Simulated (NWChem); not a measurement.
Molecule: CH₇BS; SMILES of its parts BC.S

```xyz
10

B     -0.7734    -0.7091     0.0000
H     -1.4485    -0.6160     1.0159
H     -1.4485    -0.6160    -1.0159
C      0.4065    -1.7881     0.0000
H      1.0544    -1.7409    -0.8925
H     -0.0463    -2.7947     0.0000
H      1.0544    -1.7409     0.8925
S     -0.0043     1.1706     0.0000
H      0.9327     1.1220     0.9773
H      0.9327     1.1220    -0.9773
```
Atoms are numbered in this order, from 1.

Program: NWChem. The geometry was optimised at PBE0/def2-SVP. GIAO values for the isolated, static molecule; σ is the absolute isotropic shielding, δ = σ(reference) − σ with the isolated reference molecule computed at the same levels (11B: boron trifluoride, 13C: tetramethylsilane, 1H: tetramethylsilane).

For level BHandHLYP/pcSseg-1:

```
Property    Value
----------  -----
δ B1 (ppm)  -24.9
δ H2 (ppm)   2.60
δ C4 (ppm)    7.8
σ S8 (ppm)  569.2
```

### Question
How do the values read with level PBE/pcSseg-1 instead?

### Answer
δ B1 (ppm): -29.3
δ H2 (ppm): 2.79
δ C4 (ppm): 9.3
σ S8 (ppm): 544.9
